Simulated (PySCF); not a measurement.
Constitutional and geometric isomers with formula C2H10Si2. Gas-phase values, no solvent. One relaxed conformer stands for each flexible species; it need not be the lowest. Strings in code marks are SMILES.

Method: TPSSh-D3(BJ)/def2-TZVP (PySCF). Excitations are Tamm–Dancoff values on a coarser integration grid. The basis has no diffuse functions, so Rydberg states are missing or too high.

| species | brightest of the four lowest singlets (TDA) (eV) | S1–T1 gap (TDA) (eV) | S1 oscillator strength |
|---|---|---|---|
| `C[SiH2][SiH2]C` (C–Si–Si–C torsion 180°) | 7.70 | (withheld) | 0.041 |
| `C[SiH](C)[SiH3]` | – | 0.99 | 0.031 |
| `CC([SiH3])[SiH3]` | 7.32 | (withheld) | 0.078 |
| `CC[SiH2][SiH3]` (C–C–Si–Si torsion 60°) | – | (withheld) | 0.046 |
| `C([SiH2]C)[SiH3]` (C–Si–C–Si torsion 59°) | 7.84 | (withheld) | 0.103 |
| `[SiH3]CC[SiH3]` (Si–C–C–Si torsion 180°) | 7.66 | 0.39 | 0.000 |

### Question
What belongs in the gaps?

### Answer

- `C[SiH2][SiH2]C` (C–Si–Si–C torsion 180°), S1–T1 gap (TDA) (eV): 0.84
- `CC([SiH3])[SiH3]`, S1–T1 gap (TDA) (eV): 0.42
- `CC[SiH2][SiH3]` (C–C–Si–Si torsion 60°), S1–T1 gap (TDA) (eV): 0.98
- `C([SiH2]C)[SiH3]` (C–Si–C–Si torsion 59°), S1–T1 gap (TDA) (eV): 0.45
